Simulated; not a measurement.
Input (wB97X-V/def2-TZVP):

Input:
```yaml
crystal:
  periodic: [false, false, false]
  atoms:
    - {symbol: Rb, position_ang: [-0.00000000, -0.00000000, -0.90239267]}
    - {symbol: Cl, position_ang: [0.00000000, 0.00000000, 1.96403109]}
basis:
  gaussian:
    orbitals: def2-TZVP
hamiltonian:
  xc: {name: wB97X-V}
relax: {f_tol: 0.003, max_steps: 100}
```

Output:

```
WARN dft: RAYON_NUM_THREADS=1 ignored (pool sized by the plan → 1); use --threads N
Functional definition: wB97X-V
integrals: 0.05 GiB planned
587 factors; their error is unknown
integrals: 0.08 GiB planned
251 factors; integrals over basis functions are off by at most 1.2e-5 eV
mean field: 0.29 GiB planned
mean field evaluation 1: about -13177.2076 eV, gradient 2.2e1 eV
mean field evaluation 2: about -13178.2200 eV, gradient 1.8e1 eV
mean field evaluation 4: about -13178.7317 eV, gradient 1.9e-1 eV
mean field evaluation 8: about -13178.7578 eV, gradient 1.9e-2 eV
mean field -13178.75784924 eV, -484.3104180768 hartree, gradient 8.2e-5 eV, S^2 0.000000; 0 other end points of the search recorded, 0 dependent functions left out
the calculation of the forces begins
reference -13178.75784555 eV, -484.3104179411 hartree; 13, 13 occupied and 57, 57 virtual orbitals, 587 factors
relax step   1: F+E_penalty+E_count = -13178.75784924 eV  Δ(F+E_penalty+E_count) = +0.000e0 eV  max|allowed force component| = 5.499e-2 eV/Å  Δτ_max = 0.0000 Å  (24 SCF iters, accepted)
these checks for a lower state are left out or cut short: starts, cluster_reference, orbital_swaps, neighbouring_geometries, increment
integrals: 0.05 GiB planned
587 factors; their error is unknown
integrals: 0.08 GiB planned
251 factors; integrals over basis functions are off by at most 1.2e-5 eV
mean field: 0.29 GiB planned
mean field evaluation 16: about -13178.7322 eV, gradient 8.8e-5 eV
mean field -13178.75814084 eV, -484.3104287927 hartree, gradient 1.4e-5 eV, S^2 0.000000; 0 other end points of the search recorded, 0 dependent functions left out
the calculation of the forces begins
reference -13178.75813715 eV, -484.3104286572 hartree; 13, 13 occupied and 57, 57 virtual orbitals, 587 factors
relax step   2: F+E_penalty+E_count = -13178.75814084 eV  Δ(F+E_penalty+E_count) = -2.916e-4 eV  max|allowed force component| = 1.733e-2 eV/Å  Δτ_max = 0.0040 Å  (27 SCF iters, accepted)
these checks for a lower state are left out or cut short: starts, cluster_reference, orbital_swaps, neighbouring_geometries, increment
integrals: 0.05 GiB planned
587 factors; their error is unknown
integrals: 0.08 GiB planned
251 factors; integrals over basis functions are off by at most 1.2e-5 eV
mean field: 0.29 GiB planned
mean field -13178.75817234 eV, -484.3104299503 hartree, gradient 3.0e-5 eV, S^2 0.000000; 0 other end points of the search recorded, 0 dependent functions left out
the calculation of the forces begins
reference -13178.75816865 eV, -484.3104298149 hartree; 13, 13 occupied and 57, 57 virtual orbitals, 587 factors
relax step   3: F+E_penalty+E_count = -13178.75817234 eV  Δ(F+E_penalty+E_count) = -3.150e-5 eV  max|allowed force component| = 3.628e-4 eV/Å  Δτ_max = 0.0019 Å  (21 SCF iters, accepted)
integrals: 0.05 GiB planned
587 factors; their error is unknown
integrals: 0.08 GiB planned
251 factors; integrals over basis functions are off by at most 1.2e-5 eV
mean field: 0.29 GiB planned
mean field evaluation 32: about -13178.7330 eV, gradient 1.9e-1 eV
mean field -13178.75817234 eV, -484.3104299503 hartree, gradient 3.0e-5 eV, S^2 0.000000; 1 other end points of the search recorded, 0 dependent functions left out
the calculation of the forces begins
reference -13178.75816865 eV, -484.3104298149 hartree; 13, 13 occupied and 57, 57 virtual orbitals, 587 factors
Total energy: -13178.75816865 eV, -484.3104298149 hartree
Atom 0 at    -0.000000     0.000000    -0.896519 Å, force    -0.000000     0.000000    -0.000363 eV/Å
Atom 1 at     0.000000    -0.000000     1.958157 Å, force     0.000000    -0.000000     0.000363 eV/Å
Dipole moment:     0.000000     0.000000    -2.313133 e Å
```
